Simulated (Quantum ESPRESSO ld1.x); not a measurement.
Species: Es2+. Configuration: [Hg] 5f11 6p4 6d2 (not the ground configuration).

Calculated with ld1.x of Quantum ESPRESSO 7.5: Dirac Kohn-Sham, LDA (Slater exchange, VWN5 correlation), spin-unpolarised, spherical densities, point nucleus; open shells are shared between the two j in proportion to 2j + 1.

Energy parts (hartree):
part                     energy
total                 -33987.64
kinetic                43725.17
electron-nucleus      -89650.59
Hartree                12470.97
exchange-correlation    -533.19

Orbitals (lengths in bohr, moments of r in powers of bohr; <r^-3> diverges for s and p1/2; r(90%) holds 90 % of the orbital's charge):
orbital	occ.	eigenvalue (hartree)	<r^-3>	r(90%)	<1/r>
1s1/2	2	-5104.22	-	0.0228	141.8
2s1/2	2	-981.432	-	0.0800	36.45
2p1/2	2	-948.271	-	0.0689	36.27
2p3/2	4	-744.236	46250	0.0838	24.82
3s1/2	2	-253.877	-	0.195	13.11
3p1/2	2	-238.867	-	0.187	12.98
3p3/2	4	-190.949	11850	0.214	9.936
3d3/2	4	-168.001	2126	0.191	9.843
3d5/2	6	-158.733	1562	0.198	9.282
4s1/2	2	-67.8371	-	0.407	5.619
4p1/2	2	-60.9499	-	0.408	5.499
4p3/2	4	-47.9924	3255	0.461	4.451
4d3/2	4	-37.2945	557.4	0.464	4.281
4d5/2	6	-34.9854	397.1	0.479	4.082
4f5/2	6	-20.8732	102.5	0.473	3.843
4f7/2	8	-20.2359	94.92	0.480	3.768
5s1/2	2	-16.0928	-	0.815	2.549
5p1/2	2	-13.2741	-	0.847	2.432
5p3/2	4	-9.92900	834.6	0.963	2.030
5d3/2	4	-5.85404	122.0	1.08	1.811
5d5/2	6	-5.35952	85.14	1.12	1.731
6s1/2	2	-2.86943	-	1.80	1.065
6p1/2	1.33333	-2.02602	-	2.02	0.9475
6p3/2	2.66667	-1.48770	125.9	2.40	0.7777
5f5/2	4.71429	-0.93947	11.63	1.75	1.217
5f7/2	6.28571	-0.87095	10.41	1.81	1.181
6d3/2	0.8	-0.60978	9.163	3.61	0.5282
6d5/2	1.2	-0.57378	6.115	3.79	0.5005

The highest occupied level is 6d5/2 at -15.613 eV. Summed over all electrons, <r^2> = 59.62 bohr^2, which gives a Langevin (diamagnetic) susceptibility term of -47.2 x 10^-6 cm^3/mol.

Timing: the run behind this took 0.95 s (wall time) on one thread of Intel Xeon at 2.6 GHz. The host was shared with other jobs.
